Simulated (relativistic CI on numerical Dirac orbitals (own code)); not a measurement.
# Forbidden lines of Cm LXXIV

These numbers are calculated, not measured: Dirac-Coulomb-Breit CI, separate exchange-only KLI orbitals for each configuration, model QED (radiative potential, 1s self-energy scaled to tabulated hydrogen-like ionisation energies), unscaled Slater integrals (own radial code, finite nucleus).

Configurations in the expansion (outside the closed core [Ne]): 3s2.3p6.3d5, 3s2.3p5.3d6, 3s2.3p4.3d7, 3s.3p6.3d6, 3p6.3d7, 3s.3p5.3d7, 3s2.3p6.3d4.4s, 3s2.3p6.3d4.4p, 3s2.3p4.3d6.4s, 3s2.3p5.3d5.4s, 3s2.3p6.3d4.4f, 3s2.3p6.3d3.4s2, 3s.3p6.3d5.4s. Levels of other configurations are missing.

| λ vac (nm) | Lower | Upper | Type | A (s⁻¹) | E lower (eV) | E upper (eV) |
| --- | --- | --- | --- | --- | --- | --- |
| 4.6836 | 3s2.3p6.3d5 4G_7/2 [3] | 3s2.3p6.3d5 4F_5/2 [22] | M1 | 4.81e+07 | 240.187 | 504.909 |
| 4.6965 | 3s2.3p6.3d5 6S_5/2 [2] | 3s2.3p6.3d5 4P_3/2 [17] | M1 | 6.49e+07 | 225.519 | 489.509 |
| 4.7135 | 3s2.3p6.3d5 2G_9/2 [6] | 3s2.3p6.3d5 2G_7/2 [23] | M1 | 3.41e+07 | 250.109 | 513.152 |
| 4.7545 | 3s2.3p6.3d5 4D_3/2 [5] | 3s2.3p6.3d5 4F_5/2 [22] | M1 | 2.84e+07 | 244.135 | 504.909 |
| 4.8320 | 3s2.3p6.3d5 4G_7/2 [3] | 3s2.3p6.3d5 2H_9/2 [19] | M1 | 2.17e+07 | 240.187 | 496.775 |
| 4.8354 | 3s2.3p6.3d5 2H_11/2 [4] | 3s2.3p6.3d5 2H_9/2 [19] | M1 | 3.26e+07 | 240.367 | 496.775 |
| 4.9373 | 3s2.3p6.3d5 6S_5/2 [2] | 3s2.3p6.3d5 4D_7/2 [13] | M1 | 4.46e+07 | 225.519 | 476.634 |
| 4.9435 | 3s2.3p6.3d5 2F_7/2 [8] | 3s2.3p6.3d5 2G_7/2 [23] | M1 | 3.67e+07 | 262.348 | 513.152 |
| 4.9569 | 3s2.3p6.3d5 2G_9/2 [6] | 3s2.3p6.3d5 2G_7/2 [20] | M1 | 3.21e+07 | 250.109 | 500.234 |
| 4.9581 | 3s2.3p6.3d5 4G_7/2 [3] | 3s2.3p6.3d5 2F_5/2 [18] | M1 | 5.66e+07 | 240.187 | 490.251 |
| 5.0189 | 3s2.3p6.3d5 2D_5/2 [7] | 3s2.3p6.3d5 2D_3/2 [21] | M1 | 4.69e+07 | 256.695 | 503.728 |
| 5.0264 | 3s2.3p6.3d5 2G_9/2 [6] | 3s2.3p6.3d5 2H_9/2 [19] | M1 | 9.58e+07 | 250.109 | 496.775 |
| 5.0529 | 3s2.3p6.3d5 4D_3/2 [5] | 3s2.3p6.3d5 4P_3/2 [17] | M1 | 1.37e+08 | 244.135 | 489.509 |
| 5.0707 | 3s2.3p6.3d5 4D_3/2 [5] | 3s2.3p6.3d5 4D_1/2 [16] | M1 | 1.51e+08 | 244.135 | 488.644 |
| 5.0785 | 3s2.3p6.3d5 2D_5/2 [1] | 3s2.3p6.3d5 4D_3/2 [5] | M1 | 1.48e+08 | 0.000 | 244.135 |
| 5.1115 | 3s2.3p6.3d5 2F_7/2 [8] | 3s2.3p6.3d5 4F_5/2 [22] | M1 | 6.49e+07 | 262.348 | 504.909 |
| 5.1495 | 3s2.3p6.3d5 2H_11/2 [4] | 3s2.3p6.3d5 2I_13/2 [15] | M1 | 2.22e+07 | 240.367 | 481.138 |
| 5.1620 | 3s2.3p6.3d5 2D_5/2 [1] | 3s2.3p6.3d5 4G_7/2 [3] | M1 | 7.00e+07 | 0.000 | 240.187 |
| 5.1952 | 3s2.3p6.3d5 4G_7/2 [3] | 3s2.3p6.3d5 4G_9/2 [14] | M1 | 6.41e+07 | 240.187 | 478.840 |
| 5.1962 | 3s2.3p6.3d5 6S_5/2 [2] | 3s2.3p6.3d5 6S_5/2 [11] | M1 | 2.74e+08 | 225.519 | 464.124 |
| 5.1991 | 3s2.3p6.3d5 2H_11/2 [4] | 3s2.3p6.3d5 4G_9/2 [14] | M1 | 4.05e+07 | 240.367 | 478.840 |
| 5.2436 | 3s2.3p6.3d5 4G_7/2 [3] | 3s2.3p6.3d5 4D_7/2 [13] | M1 | 6.35e+07 | 240.187 | 476.634 |
| 5.2741 | 3s2.3p6.3d5 2H_11/2 [4] | 3s2.3p6.3d5 4G_11/2 [12] | M1 | 1.02e+08 | 240.367 | 475.448 |
| 5.3086 | 3s2.3p6.3d5 2D_5/2 [7] | 3s2.3p6.3d5 2F_5/2 [18] | M1 | 5.66e+07 | 256.695 | 490.251 |
| 5.3255 | 3s2.3p6.3d5 2D_5/2 [7] | 3s2.3p6.3d5 4P_3/2 [17] | M1 | 4.85e+07 | 256.695 | 489.509 |
| 5.4733 | 3s2.3p6.3d5 2G_9/2 [6] | 3s2.3p6.3d5 4D_7/2 [13] | M1 | 3.98e+07 | 250.109 | 476.634 |
| 5.4977 | 3s2.3p6.3d5 2D_5/2 [1] | 3s2.3p6.3d5 6S_5/2 [2] | M1 | 1.69e+08 | 0.000 | 225.519 |
| 5.5021 | 3s2.3p6.3d5 2G_9/2 [6] | 3s2.3p6.3d5 4G_11/2 [12] | M1 | 1.69e+07 | 250.109 | 475.448 |
| 5.6372 | 3s2.3p6.3d5 2D_5/2 [7] | 3s2.3p6.3d5 4D_7/2 [13] | M1 | 2.79e+07 | 256.695 | 476.634 |
| 5.7987 | 3s2.3p6.3d5 2D_3/2 [10] | 3s2.3p6.3d5 4F_5/2 [22] | M1 | 4.34e+07 | 291.094 | 504.909 |

Terms are leading LS components. Brackets give the number of a level in order of energy, since labels repeat. The list gives strong lines, with weight on those to low levels, among the lowest 200 of 2800 levels, so that lines to higher ones, which can be the strongest, are missing. Levels whose partners in the same complex of configurations lie outside the list can be far off, and so can their lines. Rates are taken at the computed energies, electric ones in the length gauge.

At this charge energies of transitions that change n are usually good to better than 1 %, and those within a shell (Δn = 0) to a few per cent.

LS names give the leading component of a level, which can be under half, so a name can repeat, a term be missing and a line seem to break the LS rules.

Run time: the run behind this needed 1.5 s of wall time on one thread (processor not recorded).
